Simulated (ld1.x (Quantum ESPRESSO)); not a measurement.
## lawrencium: excitation energies, all-electron against TM

```json
{"Element": "Lr (Z = 103)", "Generator": "ld1.x (Quantum ESPRESSO) 7.5", "Type": "norm-conserving Troullier–Martins (Kleinman–Bylander form)", "Functional": "PBEsol", "Relativity": "scalar-relativistic", "Frozen core": "[Xe] 4f14 5d10", "Valence charge": "25", "Reference configuration": "5f14 6s2 6p6 6d0 7s2 7p0 (charge +1)", "Partial waves": "6s (bound): rc 1.30 bohr; 6p (bound): rc 1.90 bohr; 6d (bound, empty): rc 3.40 bohr; 5f (bound): rc 0.80 bohr", "Local potential": "all-electron potential smoothed inside 1.50 bohr (lloc = -1)", "Core correction": "Bessel-smoothed model core inside 0.80 bohr"}
```

Occupied shells without a wave of their own: 7s. They enter only through the test configuration that unscreens the potential, and ld1.x also counts them in the model core charge.

Energies are relative to the spin-unpolarised reference configuration 5f14 6s2 6p6 6d0 7s2 7p0; without spin polarisation the order of configurations can differ from experiment. The frozen-core shift is the all-electron ΔE with the core orbitals held at their reference shape minus the fully relaxed ΔE.

ld1.x takes every shell without a wave as core, so the model core holds the 7s electrons as well and exchange and correlation see them twice. This cancels in the reference configuration, but the file is broken for other ones, and its errors say nothing about a proper core correction.

| valence configuration | charge | ΔE all-electron (eV) | error AE − PS (meV) | frozen-core shift (meV) |
| --- | --- | --- | --- | --- |
| 5f14 6s2 6p6 6d0 7s2 7p1 | 0 | -3.853 | -80 | -2.3 |
| 5f14 6s2 6p6 6d0 7s1 7p0 | +2 | 14.842 | -645 | +8.9 |
| 5f14 6s2 6p6 6d0 7s0 7p0 | +3 | 36.630 | -1954 | +22 |
| 5f14 6s2 6p6 6d1 7s1 7p1 | 0 | -0.187 | -391 | +3.3 |
| 5f14 6s2 6p6 6d0 7s1 7p2 | 0 | 1.033 | -482 | +0.6 |
| 5f14 6s2 6p6 6d0 7s1 7p1 | +1 | 5.695 | -376 | +3.1 |
| 5f13 6s2 6p6 6d1 7s2 7p0 | +1 | 13.674 | +113 | -45 |

Levels in the configuration 5f14 6s2 6p6 6d0 7s2 7p1:

```tsv
level	all-electron (eV)	pseudo (eV)
5f	-14.342	-14.207
6s	-73.791	-73.659
6p	-32.425	-32.298
7s	-6.608	-6.761
7p	-1.897	-1.720
```

A variational frozen-core shift is positive and of second order in the change. This column holds negative values, so the frozen-core run of ld1.x carries numerical noise or an error of first order here, and the column gives no more than the rough size of the effect.

The potential misses its own reference levels by up to 0.4 eV.

Time and hardware: the run behind this took 3.7 s of wall time on one thread (processor not recorded).
